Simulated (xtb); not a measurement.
xtb input:

```bash
xtb mol.xyz --gfn 2 --ohess tight --chrg -1 --uhf 0
```
mol.xyz:
```
3

B      0.32678807    -0.28308620     0.29496266
Cl     0.88941487     0.43934759    -1.15146482
Cl    -1.19376270    -0.09763432     0.88184468
```

**Question.** Which total energy does the run end on?

**Answer.** -10.52074 Eh (GFN2-xTB).
